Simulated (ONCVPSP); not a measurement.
antimony (Sb) ONCV: all-electron and pseudo phase curves

- Element: Sb
- Generator: ONCVPSP 4.0.1
- Type: optimised norm-conserving Vanderbilt (ONCV)
- Functional: LDA (Perdew-Zunger)
- Relativity: scalar-relativistic
- Frozen core: [Kr]
- Valence charge: 15
- Reference configuration: 4d10 5s2 5p1 (charge +2)
- Partial waves: 5s: rc 2.00 bohr, ncon 5, nbas 8, qcut 3.3 1/bohr, 2 projectors, debl 1.1 Ha; 5p: rc 1.95 bohr, ncon 4, nbas 7, qcut 3.5 1/bohr, 2 projectors, debl 1.7 Ha; 4d: rc 1.30 bohr, ncon 3, nbas 8, qcut 12 1/bohr, 2 projectors, debl 1.7 Ha
- Local potential: polynomial inside 1.00 bohr (lpopt 5, dvloc0 0 Ha)
- Core correction: Teter function fitted to the true core (icmod 2), fcfact 0.25

In the d channel the program set the typed energies aside and used -1.910, 0.250 Ha.

The phase is arctan(r·R′/R) of the radial function R(r), unwrapped; energies in Ha, scanned from -3 to 5 Ha. A pole is an energy at which the radial function vanishes at the test radius. The pseudo phase is shifted by a multiple of π to meet the all-electron one at the reference energy, and phase errors are pseudo minus all-electron; the curves can meet again beyond the range given. Levels narrower than the energy grid can be missing from the lists of poles.

For each channel, where are the poles, and over which energies does the pseudopotential scatter like the atom?

```json
{"channel": "s", "radius (bohr)": "2.03", "reference energy (Ha)": "-1.10", "poles, all-electron": "0.71", "poles, pseudo": "0.71, 3.79", "unbroken range about the reference energy with phases within 0.05 rad": "below 2.4", "phase error 1 Ha above the reference energy (rad)": "-0.000"}
{"channel": "p", "radius (bohr)": "1.98", "reference energy (Ha)": "-0.75", "poles, all-electron": "1.89", "poles, pseudo": "-1.50, 1.89", "unbroken range about the reference energy with phases within 0.05 rad": "-1.4 to 3.7", "phase error 1 Ha above the reference energy (rad)": "+0.000"}
{"channel": "d", "radius (bohr)": "1.32", "reference energy (Ha)": "-1.91", "poles, all-electron": "-0.41", "poles, pseudo": "-0.41", "unbroken range about the reference energy with phases within 0.05 rad": "the whole range", "phase error 1 Ha above the reference energy (rad)": "+0.000"}
```

Note: ghosts flagged at negative energy: s at -224.1 eV, p at -41.0 eV; no localised positive-energy state flagged. A true bound ghost makes a file unfit for plane-wave use.

Phases in the s channel:

```json
{"E (Ha)": "-2.98", "all-electron": "1.138", "pseudo": "1.136"}
{"E (Ha)": "-2.54", "all-electron": "1.003", "pseudo": "1.002"}
{"E (Ha)": "-2.10", "all-electron": "0.714", "pseudo": "0.713"}
{"E (Ha)": "-1.66", "all-electron": "0.006", "pseudo": "0.005"}
{"E (Ha)": "-1.22", "all-electron": "-0.840", "pseudo": "-0.841"}
{"E (Ha)": "-0.78", "all-electron": "-1.219", "pseudo": "-1.219"}
{"E (Ha)": "-0.34", "all-electron": "-1.388", "pseudo": "-1.388"}
{"E (Ha)": "0.10", "all-electron": "-1.484", "pseudo": "-1.484"}
{"E (Ha)": "0.54", "all-electron": "-1.550", "pseudo": "-1.550"}
{"E (Ha)": "0.98", "all-electron": "-1.603", "pseudo": "-1.603"}
{"E (Ha)": "1.42", "all-electron": "-1.652", "pseudo": "-1.655"}
{"E (Ha)": "1.86", "all-electron": "-1.705", "pseudo": "-1.715"}
{"E (Ha)": "2.30", "all-electron": "-1.772", "pseudo": "-1.808"}
{"E (Ha)": "2.74", "all-electron": "-1.873", "pseudo": "-2.072"}
{"E (Ha)": "3.18", "all-electron": "-2.071", "pseudo": "-4.014"}
{"E (Ha)": "3.62", "all-electron": "-2.602", "pseudo": "-4.639"}
{"E (Ha)": "4.06", "all-electron": "-3.681", "pseudo": "-4.804"}
{"E (Ha)": "4.50", "all-electron": "-4.215", "pseudo": "-4.956"}
{"E (Ha)": "4.94", "all-electron": "-4.409", "pseudo": "-5.242"}
```

Timing: the ONCVPSP run behind this took 3.6 s on one thread (processor not recorded).
